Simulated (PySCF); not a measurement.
Intended: CH5Si, charge +1, singlet, at a GFN2-xTB geometry (a state made from the parent by changing its charge), CCSD/6-31G* (PySCF).

The PySCF input:
```python
from pyscf import gto, scf, cc

mol = gto.Mole()
mol.atom = '''
    C    -1.19476327   -0.17728813   -0.00476788
    Si    0.65173023    0.09563058    0.00161264
    H    -1.69142313    0.43023253   -0.76799749
    H    -1.45326107   -1.22436311   -0.19855561
    H    -1.64389183    0.09463170    0.95500504
    H     1.23079025    1.43340636    0.03633281
    H     1.60214217   -1.00900686   -0.01875446
'''
mol.basis = '6-31g*'
mol.charge = 1
mol.verbose = 4
mol.spin = 1
mol.build()

mf = scf.RHF(mol)
mf.kernel()

mycc = cc.CCSD(mf)
mycc.kernel()
print('E(CCSD) = %.10f' % mycc.e_tot)
```

It wrote (shortened):

```
Traceback (most recent call last):
  File "input.py", line 17, in <module>
  File "site-packages/pyscf/gto/mole.py", line 2604, in build
  File "site-packages/pyscf/gto/mole.py", line 2392, in nelec
RuntimeError: Electron number 24 and spin 1 are not consistent
Note mol.spin = 2S = Nalpha - Nbeta, not 2S+1
```

### Question
Find the mistake and give the fix.

### Answer
spin was given the multiplicity 2S+1, but PySCF reads 2S. The program stops before any SCF cycle: `RuntimeError: Electron number 24 and spin 1 are not consistent`. Mend: spin=0.
```diff
 mol.charge = 1
-mol.spin = 1
 mol.build()
```
The mended run converges to -329.63052 Eh.
